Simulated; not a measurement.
C2H8SSi2, SMILES `C[SiH]1[SiH2]CS1` at its PBE0-D4/def2-TZVP geometry, where that method's forces vanish. Total charge 0; spin multiplicity 1.

```xyz
13

C     1.4408    1.5634    0.6214
Si    1.0318   -0.1992    0.1506
Si   -0.7284   -0.6391   -1.2998
C    -1.7325   -0.9227    0.2875
S    -0.3585   -1.1862    1.4853
H     2.0687    2.0253   -0.1459
H     0.5349    2.1614    0.7355
H     1.9883    1.5853    1.5671
H     2.3016   -0.9647    0.0120
H    -0.5530   -1.9232   -2.0310
H    -1.2901    0.3673   -2.2475
H    -2.3730   -1.8056    0.2746
H    -2.3306   -0.0621    0.5901
```

What forces (eV/Å) does r2SCAN-D4/def2-TZVPP give on these atoms? (An estimate is asked.)

The program gave:
```
C1   0.009  0.013  0.000
Si2  0.067 -0.001 -0.038
Si3  0.020  0.004 -0.070
C4  -0.183  0.024 -0.123
S5   0.106 -0.074  0.189
H6  -0.010  0.006  0.024
H7   0.026  0.002  0.001
H8  -0.008  0.016 -0.017
H9   0.001  0.012  0.006
H10 -0.011  0.016  0.009
H11 -0.007 -0.015  0.000
H12 -0.008  0.014  0.014
H13 -0.003 -0.016  0.006
```

Wall-clock times of runs on this molecule (13 atoms): PBE0-D4/def2-TZVPP single point, 4.1 s; r2SCAN-D4/def2-TZVPP single point, 5.5 s; PBE0-D4/def2-TZVP relaxation, 25 s; PBE0-D4/def2-TZVP vibrational analysis, 2.7 min. They ran on 4 threads of Intel Xeon 6975P-C. The hosts were shared, so the times are rough. The program was a development build.
